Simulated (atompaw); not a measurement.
Building the PAW (atompaw) potential for technetium (Tc) (LDA (PW92), scalar-relativistic).

Tc, PAW, made with atompaw 4.2.0.5 (LDA (PW92), scalar-relativistic). Core [Ar] 3d10, reference 4s2 4p6 4d4 5s0 5p0 (charge +3). Waves: 4s (bound): rc 1.95 bohr; 5s (bound, empty): rc 1.70 bohr; 4p (bound): rc 1.40 bohr; 5p (bound, empty): rc 1.95 bohr; 4d (bound): rc 1.95 bohr; 4d channel at 2.45 Ry: rc 1.85 bohr. Local part: ultrasoft scheme with l = 3 at 0 Ry, radius 1.40 bohr. Core correction: smooth core density matched at 1.65 bohr. Augmentation charge: gaussian compensation charge, radius 1.80 bohr; PAW radius 1.95 bohr; waves and projectors: custom polynom vanderbiltortho.

All-electron outer shells of the reference configuration (LDA (PW92), scalar-relativistic, ld1.x):

```json
{"shell": "3d", "level (eV)": "-281.17", "outermost node (bohr)": "–", "outermost maximum (bohr)": "0.31"}
{"shell": "4s", "level (eV)": "-103.74", "outermost node (bohr)": "0.50", "outermost maximum (bohr)": "0.94"}
{"shell": "4p", "level (eV)": "-75.50", "outermost node (bohr)": "0.51", "outermost maximum (bohr)": "1.01"}
{"shell": "4d", "level (eV)": "-35.37", "outermost node (bohr)": "0.50", "outermost maximum (bohr)": "1.24"}
{"shell": "5s", "level (eV)": "-28.02", "outermost node (bohr)": "1.25", "outermost maximum (bohr)": "2.37"}
{"shell": "5p", "level (eV)": "-21.47", "outermost node (bohr)": "1.39", "outermost maximum (bohr)": "2.72"}
```

**Question.** Does the generator finish with these settings?

**Answer.** Yes, a potential is produced.

**Question.** Estimate the cutoffs (Ry, on a coarse ladder) from which the occupation-weighted sum of valence levels, in a spherical-Bessel basis at the reference potential, stays within 10 and 1 mRy of its value at 400 Ry.

**Answer.** 35 Ry and 60 Ry.

**Question.** What does a ghost test show?

**Answer.** Ghost state, extra bound levels that the all-electron valence spectrum of the same l lacks: s at -265.1 eV. A true bound ghost makes a file unfit for plane-wave use.

**Question.** Is the overlap operator S = 1 + Σ q|β⟩⟨β| positive definite (Bessel basis up to 400 Ry)?

**Answer.** Yes: its lowest eigenvalue is 0.33 (s channel).

The atompaw run behind this needed 1.1 s of wall time on one thread (processor not recorded).
